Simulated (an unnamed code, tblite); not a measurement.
Cost and result up the ladder for diborane 1,2-di Me (C₂H₁₀B₂) (14 atoms). The state is a singlet with charge 0. Geometry: B3LYP-D4/def2-SVP.

Cartesian coordinates in Å:
```
B 0.696 0.795 -0.486
C -0.508 1.003 -1.490
H 1.712 1.438 -0.592
H 1.078 -0.480 -0.390
B 0.660 -0.392 0.874
C -0.579 -1.326 1.179
H 1.654 -0.437 1.556
H 0.330 0.899 0.793
H -0.845 2.054 -1.464
H -1.382 0.362 -1.298
H -0.173 0.818 -2.525
H -0.940 -1.152 2.207
H -0.272 -2.386 1.141
H -1.431 -1.197 0.494
```

The unnamed code on 4 threads of Arm Neoverse V2 on a shared host; xTB runs through tblite. Times are rough, summed over both states, and most runs start from the orbitals of an earlier one. PBE0-D4/def2-TZVP serves as the yardstick here, not as an exact answer. The other state is a triplet.

The xTB rows come from tblite.

xTB has no spin-polarisation term.

| level | functions | wall time | vertical triplet (eV) | difference from PBE0-D4/def2-TZVP (eV) |
| --- | --- | --- | --- | --- |
| GFN2-xTB | 26 | – | 5.95 | -0.51 |
| GFN1-xTB | 36 | – | 6.53 | 0.06 |
| PBE-D4/def2-TZVP | 184 | 3.3 s | 5.92 | -0.54 |
| PBE0-D4/def2-TZVP | 184 | 4.4 s | 6.46 | 0.00 |
| r2SCAN-D4/def2-TZVP (with forces) | 184 | 6.9 s | 6.14 | -0.33 |
